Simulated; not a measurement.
`NC[SiH](N)O` → `NCN` + `O[SiH]`  (silylene formation by 1,1-elimination)

Computed with an electronic-structure code on PBE0-D4/def2-TZVP structures; ΔE is electronic, products minus reactants. CCSD(T)/CBS is the MP2 limit (def2-TZVPP, def2-QZVPP) plus CCSD(T) − MP2 in def2-TZVPP, frozen cores. This one scheme is used for every species. Functionals use def2-TZVPP. B3LYP here is the variant with VWN-RPA as its local correlation; programs differ in this. One conformer a species, not always the lowest.

`NC[SiH](N)O`:

Z-matrix (Å, degrees):
```
C
Si 1 1.871
N 1 1.464 2 107.4
H 1 1.101 2 111.2 3 -126.3
H 1 1.095 2 107.5 3 117.2
O 2 1.654 1 102.5 3 61.3
N 2 1.710 1 113.4 3 -58.5
H 2 1.490 1 112.6 3 -178.8
H 3 1.012 1 111.4 2 178.5
H 3 1.013 1 109.8 2 -62.9
H 6 0.958 2 115.6 1 -159.8
H 7 1.005 2 120.8 1 -113.0
H 7 1.008 2 119.7 1 34.8
```

`NCN`:

Z-matrix (Å, degrees):
```
C
N 1 1.459
N 1 1.440 2 113.7
H 1 1.094 2 106.9 3 -119.6
H 1 1.099 2 113.6 3 122.8
H 2 1.013 1 110.9 3 166.8
H 2 1.014 1 110.8 3 -74.4
H 3 1.012 1 110.9 2 70.0
H 3 1.014 1 109.4 2 -47.9
```

`O[SiH]`:

Cartesian coordinates in Å:
```
O 0.060 -0.714 -0.301
Si -0.401 0.719 0.392
H -0.647 -1.360 -0.375
H 0.988 1.355 0.285
```

```
             level  ΔE (kcal/mol)  difference from CCSD(T)/CBS
         r2SCAN-D4           76.5                          3.2
          B3LYP-D4           70.9                         -2.4
           ωB97X-V           74.2                          0.9
           ωB97M-V           71.9                         -1.4
            B2PLYP           70.5                         -2.8
               PBE           67.0                         -6.3
            r2SCAN           75.7                          2.4
              PBE0           71.5                         -1.8
             B3LYP           66.7                         -6.6
     HF/def2-TZVPP           69.7                         -3.6
    MP2/def2-TZVPP           76.3                          3.0
CCSD(T)/def2-TZVPP           71.1                         -2.2
     HF/def2-QZVPP           69.9                         -3.4
    MP2/def2-QZVPP           77.6                          4.3
SCS-MP2/def2-QZVPP           74.2                          0.9
     MP2/CBS(def2)           78.4                          5.1
       CCSD(T)/CBS           73.3                            0
```

Largest T1 diagnostic among the species: 0.016.

From PBE to PBE0 (25 % exact exchange), in def2-TZVPP and without D4, ΔE moves by +4.5 kcal/mol. In def2-TZVPP, CCSD(T) changes the Hartree–Fock value by +1.4 kcal/mol (the triples alone add +0.3 kcal/mol) and MP2 changes it by +6.5 kcal/mol. The D4 term adds +4.3 kcal/mol with B3LYP and +2.4 kcal/mol with PBE0; it sums over pairs of atoms, weighted by their polarisabilities, and B3LYP, whose exchange is more repulsive, gets the larger term.

CCSD(T)/CBS has its own doubt, a few kJ/mol and more with outer-core shells, so smaller differences from it don't rank the levels.

Wall-clock times of runs on species here (4 to 13 atoms): PBE0-D4/def2-TZVPP single point (3 runs), 0.3 to 2.7 s each on 2 to 4 threads; r2SCAN-D4/def2-TZVPP single point (3 runs), 0.8 to 4.4 s each on 2 to 4 threads; wB97X-V/def2-TZVPP single point (3 runs), 0.95 to 7.5 s each on 2 to 4 threads; CCSD(T)/def2-QZVPP single point, 8.5 s on 4 threads; MP2/def2-QZVPP single point (2 runs), 14 to 23 s each on 2 to 4 threads; PBE0-D4/def2-TZVP vibrational analysis (2 runs), 6 to 65 s each on 2 to 4 threads. They ran on Arm Neoverse V1 or Arm Neoverse V2. The hosts were shared, and the program was a development build.
